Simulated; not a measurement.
Reactions of B2ClH3Se (`ClBB[SeH]`).

Computed with an electronic-structure code on PBE0-D4/def2-TZVP structures; ΔE is electronic, products minus reactants. CBS: MP2 limit from def2 TZ/QZ plus the TZ coupled-cluster correction, frozen cores. Double bonds are as drawn, so ΔE can hold a change between cis and trans. Elements past krypton have def2 core potentials. For Se, Te outer-core shells are correlated without core-valence functions, which leaves a few kJ/mol of doubt a bond. Scalar relativity is left out up to krypton. One conformer a species, not always the lowest.

Question: Order these by ΔE at CCSD(T)/CBS, lowest first. (Estimate.)
A. `ClBB[SeH]` + `N[SiH2]CCl` → `N[SiH2]CBCl` + `ClB[SeH]`
B. `ClBB[SeH]` + `C=CN=C` → `C=NB[SeH]` + `C=CBCl`
C. `ClBB[SeH]` + `B/C(C)=C/Cl` → `BBB[SeH]` + `C/C(Cl)=C\Cl`
D. `ClBB[SeH]` + `CC[TeH]` → `ClB[TeH]` + `CCB[SeH]`
E. `ClBB[SeH]` + `C=C=C(C)F` → `FB[SeH]` + `C=C=C(C)BCl`

Answer: E (-260.0 kJ/mol), A (-187.9 kJ/mol), B (-147.1 kJ/mol), D (-106.0 kJ/mol), C (+172.8 kJ/mol).

Largest T1 diagnostic: 0.014, for `BBB[SeH]`.

Wall times of runs on species here (5 to 12 atoms): PBE0-D4/def2-TZVP relaxation (16 runs), 13 to 50 s each; PBE0-D4/def2-TZVP vibrational analysis (12 runs), 41 s to 4 min each. They ran on 2 to 4 threads of various Arm Neoverse and Intel Xeon processors (where recorded). Some hosts were shared, and the program was a development build.
